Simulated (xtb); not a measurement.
The xtb input:
```
$ xtb mol.xyz --gfn 1 --chrg 1 --hess --json

# file mol.xyz
9

F      2.74319844     0.80424423     0.24597175
C      1.89924300    -0.14719018     0.45865476
F      2.36405156    -1.08724520     1.20896925
C      0.64006218    -0.09860538     0.05832470
C     -0.52668321    -0.19666362    -0.59364375
F     -0.63406909    -0.77543006    -1.77271807
C     -1.74391453     0.32039394    -0.05729816
F     -2.85123199     0.23536623    -0.66027478
F     -1.80108722     0.90444162     1.06736016
```

Problem. Estimate the total energy that GFN1-xTB run with xtb 6.7.1 returns for this input.

Solution. -33.498763 Ha

Problem. Predict the partial charges in atom order from GFN1-xTB.

Solution. F1 -0.11, C2 0.56, F3 -0.11, C4 0.02, C5 0.29, F6 -0.15, C7 0.61, F8 -0.04, F9 -0.07
